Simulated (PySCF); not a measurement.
## Vertical ionisation of several complexes

Computed with PySCF 2.14.0, PBE, def2-SVP on the ligands and scalar-relativistic core potentials on the metal (def2; Stuttgart 1997 for actinides; CRENBL for Ra), no spin-orbit coupling, vacuum. One electron is taken off at the relaxed geometry; the lower of the one or two spin states computed is given. Charges are Mulliken's.

The compounds:

```json
{"compound": "Ra(CH3)2", "state": "singlet", "point group": "C1", "M–first ligand (Å)": "2.751"}
{"compound": "RaF2(NH3)", "state": "singlet", "point group": "C1", "M–first ligand (Å)": "2.342"}
{"compound": "TlI3", "state": "singlet", "point group": "D3h", "M–first ligand (Å)": "2.761"}
{"compound": "WO3(H2O)", "state": "singlet", "point group": "Cs", "M–first ligand (Å)": "1.747"}
{"compound": "ThS2", "state": "singlet", "point group": "C2v", "M–first ligand (Å)": "2.413"}
```

Task: Order them by vertical ionisation energy, lowest first.
A. RaF2(NH3)
B. WO3(H2O)
C. ThS2
D. TlI3
E. Ra(CH3)2

Result: E (6.25 eV), C (7.97 eV), D (8.94 eV), A (9.01 eV), B (9.75 eV).

Task: What are the other results?

Result: 
| compound | ionisation energy (eV) | −ε(HOMO) (eV) | state after | change of charge on M (e) | spin on M after (e) |
| --- | --- | --- | --- | --- | --- |
| Ra(CH3)2 | 6.25 | 3.66 | doublet | 0.41 | 0.10 |
| RaF2(NH3) | 9.01 | 5.64 | doublet | 0.38 | 0.01 |
| TlI3 | 8.94 | 6.65 | doublet | 0.04 | -0.05 |
| WO3(H2O) | 9.75 | 6.25 | doublet | 0.33 | -0.17 |
| ThS2 | 7.97 | 5.17 | doublet | 0.52 | 0.03 |

One start shape was tried for each compound. Distances are means of the shortest metal–ligand contacts. Open shells may have lower solutions than those found. Unstable modes were found for Ra(CH3)2.

Cost: 16 timed runs behind this (inputs of 3 to 9 atoms) needed 8 to 78 s of wall time each (median 24 s), on 2 threads of various Arm Neoverse and Intel Xeon processors. The hosts were shared with other jobs.
